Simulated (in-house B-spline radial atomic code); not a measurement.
Ionisation energies along the 17-electron series, configuration [Ne] 3s2 3p5, as differences of self-consistent energies. Dirac energy differences include first-order Breit, QED and recoil terms. NIST's values go from ground level to ground level; the uncertainty of those that are theory runs from under 0.1 % in few-electron ions to several per cent in heavy many-electron ones. Computed with an all-electron radial atomic-structure program (B-spline basis): Dirac-Hartree-Fock, average of the configuration, finite nuclei.

```json
{"ion": "At68+", "configuration after": "[Ne] 3s2 3p4", "ionisation energy (eV)": "8410.8", "IE/(q+1)² (eV)": "1.7666", "Breit and QED recoil part (eV)": "-13.027", "tabulated value (eV)": "8180", "tabulated kind": "tabulated theory", "computed minus tabulated (eV)": "231"}
{"ion": "Rn69+", "configuration after": "[Ne] 3s2 3p4", "ionisation energy (eV)": "8656.8", "IE/(q+1)² (eV)": "1.7667", "Breit and QED recoil part (eV)": "-13.62", "tabulated value (eV)": "8410", "tabulated kind": "tabulated theory", "computed minus tabulated (eV)": "247"}
{"ion": "Fr70+", "configuration after": "[Ne] 3s2 3p4", "ionisation energy (eV)": "8906.9", "IE/(q+1)² (eV)": "1.7669", "Breit and QED recoil part (eV)": "-14.235", "tabulated value (eV)": "8640", "tabulated kind": "tabulated theory", "computed minus tabulated (eV)": "267"}
{"ion": "Ra71+", "configuration after": "[Ne] 3s2 3p4", "ionisation energy (eV)": "9161.3", "IE/(q+1)² (eV)": "1.7672", "Breit and QED recoil part (eV)": "-14.872", "tabulated value (eV)": "8880", "tabulated kind": "tabulated theory", "computed minus tabulated (eV)": "281"}
{"ion": "Ac72+", "configuration after": "[Ne] 3s2 3p4", "ionisation energy (eV)": "9419.9", "IE/(q+1)² (eV)": "1.7677", "Breit and QED recoil part (eV)": "-15.531", "tabulated value (eV)": "9120", "tabulated kind": "tabulated theory", "computed minus tabulated (eV)": "300"}
{"ion": "Th73+", "configuration after": "[Ne] 3s2 3p4", "ionisation energy (eV)": "9682.9", "IE/(q+1)² (eV)": "1.7682", "Breit and QED recoil part (eV)": "-16.213", "tabulated value (eV)": "9370", "tabulated kind": "tabulated theory", "computed minus tabulated (eV)": "313"}
{"ion": "Pa74+", "configuration after": "[Ne] 3s2 3p4", "ionisation energy (eV)": "9950.2", "IE/(q+1)² (eV)": "1.7689", "Breit and QED recoil part (eV)": "-16.919", "tabulated value (eV)": "9620", "tabulated kind": "tabulated theory", "computed minus tabulated (eV)": "330"}
{"ion": "U75+", "configuration after": "[Ne] 3s2 3p4", "ionisation energy (eV)": "10221.9", "IE/(q+1)² (eV)": "1.7697", "Breit and QED recoil part (eV)": "-17.649", "tabulated value (eV)": "9870", "tabulated kind": "tabulated theory", "computed minus tabulated (eV)": "352"}
{"ion": "Np76+", "configuration after": "[Ne] 3s2 3p4", "ionisation energy (eV)": "10498.1", "IE/(q+1)² (eV)": "1.7706", "Breit and QED recoil part (eV)": "-18.405", "tabulated value (eV)": "10130", "tabulated kind": "tabulated theory", "computed minus tabulated (eV)": "368"}
```

Where a p, d or f electron is removed, the computed value is a mean over both j, so part of the spin-orbit splitting enters the gap to the tabulated one, beside averaging over terms, missing correlation and the tabulated value's own uncertainty.

Cost: 18 timed runs behind this took 0.34 to 0.73 s of wall time each (median 0.42 s), on one thread (processor not recorded).
